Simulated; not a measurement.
Calculated with an electronic-structure code (gas phase, PBE0-D4/def2-TZVP geometries, no zero-point term in ΔE). CCSD(T)/CBS adds triple-zeta CCSD(T) − MP2 to the extrapolated MP2 energy (def2 sets, frozen cores). Functionals use def2-TZVPP. def2 core potentials past Kr. For Sn outer-core shells are correlated without core-valence functions, which leaves a few kJ/mol of doubt a bond. Each species was taken in one conformer, which may not be the lowest. Close contacts that the SMILES don't draw, and that count in the energies: Al···F 2.03 Å in `N[SiH](F)[CH2][AlH2]`.

Reaction (redistribution): `N[SiH](F)[CH2][AlH2]` + `OB[O][SnH3]` → `N[SiH](F)[O][SnH3]` + `OB[CH2][AlH2]`

(1) Is it downhill or uphill in electronic energy at CCSD(T)/CBS, and by how much? (Estimate.)

(2) What do these levels give: r2SCAN-D4, PBE0-D4, ωB97X-V, ωB97M-V, B2PLYP, PBE, r2SCAN, HF/def2-TZVPP, CCSD(T)/def2-TZVPP, SCS-MP2/def2-QZVPP, HF/CBS(def2), MP2/CBS(def2)? (Estimate.)

Largest T1 diagnostic among the species: 0.014.

Answers

(1) Computed: Uphill: ΔE = +6.5 kcal/mol.

(2) The program gave: r2SCAN-D4 7.8, PBE0-D4 7.7, ωB97X-V 7.4, ωB97M-V 8.0, B2PLYP 6.1, PBE 8.2, r2SCAN 7.8, HF/def2-TZVPP 2.5, CCSD(T)/def2-TZVPP 6.6, SCS-MP2/def2-QZVPP 5.6, HF/CBS(def2) 2.4, MP2/CBS(def2) 6.4 kcal/mol.

In def2-TZVPP, CCSD(T) changes the Hartree–Fock value by +4.1 kcal/mol (the triples alone add +0.8 kcal/mol) and MP2 changes it by +4.0 kcal/mol.

Wall-clock times of runs on species here (9 to 12 atoms): PBE0-D4/def2-TZVPP single point (4 runs), 1.3 to 6 s each on 2 to 4 threads; PBE0-D4/def2-TZVP vibrational analysis, 2.6 min on 2 threads. They ran on various AMD EPYC and Arm Neoverse processors. The hosts were shared, so the times are rough. The program was a development build.
